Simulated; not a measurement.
Reactions of Cl$_{2}$FGeH$_{3}$OSi (`F[Si](Cl)(Cl)[O][GeH3]`).

Gas-phase electronic energies from the program, PBE0-D4/def2-TZVP geometries. CCSD(T)/CBS is the MP2 limit (def2-TZVPP, def2-QZVPP) plus CCSD(T) − MP2 in def2-TZVPP, frozen cores. This one scheme is used for every species. No spin–orbit coupling; open shells (•) take unrestricted orbitals. For Ge outer-core shells are correlated without core-valence functions, which leaves a few kJ/mol of doubt a bond. Scalar relativity is left out up to krypton. One conformer a species, not always the lowest.

Problem. Order these by ΔE at CCSD(T)/CBS, lowest first. (An estimate is asked.)
A. `F[Si](Cl)(Cl)[O][GeH3]` + `N=C=O` → `O=C=N[Si](F)(Cl)Cl` + `[OH][GeH3]`
B. `F[Si](Cl)(Cl)[O][GeH3]` + `[SiH3][SiH2]S` → `[SiH3][SiH2][S][GeH3]` + `O[Si](F)(Cl)Cl`
C. `F[Si](Cl)(Cl)[O][GeH3]` → `[GeH3]`• + `[O][Si](F)(Cl)Cl`•
D. `F[Si](Cl)(Cl)[O][GeH3]` + `C=[C]([AlH2])[SiH2]O` → `C=[C]([AlH2])[GeH3]` + `O[SiH2]O[Si](F)(Cl)Cl`
E. `F[Si](Cl)(Cl)[O][GeH3]` + `OB(O)O` → `O[Si](F)(Cl)Cl` + `OB(O)[O][GeH3]`
F. `F[Si](Cl)(Cl)[O][GeH3]` + `CC(=N)Cl` → `N=[C](Cl)[GeH3]` + `CO[Si](F)(Cl)Cl`
G. `F[Si](Cl)(Cl)[O][GeH3]` + H₂O → `O[Si](F)(Cl)Cl` + `[OH][GeH3]`
H. `F[Si](Cl)(Cl)[O][GeH3]` + `CC[SiH](O)O` → `O[SiH](O)[Si](F)(Cl)Cl` + `CC[O][GeH3]`

Solution. D (-68.4 kJ/mol), B (-7.5 kJ/mol), E (+17.6 kJ/mol), G (+30.2 kJ/mol), A (+41.6 kJ/mol), F (+147.4 kJ/mol), H (+236.1 kJ/mol), C (+499.5 kJ/mol).

Largest T1 diagnostic: 0.018, for `N=C=O`.

Wall-clock times of runs on species here: PBE0-D4/def2-TZVP vibrational analysis (16 runs), 0.8 s to 3.3 min each. They ran on 2 to 4 threads of various Arm Neoverse and Intel Xeon processors (where recorded), plus one NVIDIA H100 GPU for one of the runs. Some shared hosts and GPUs; development build.
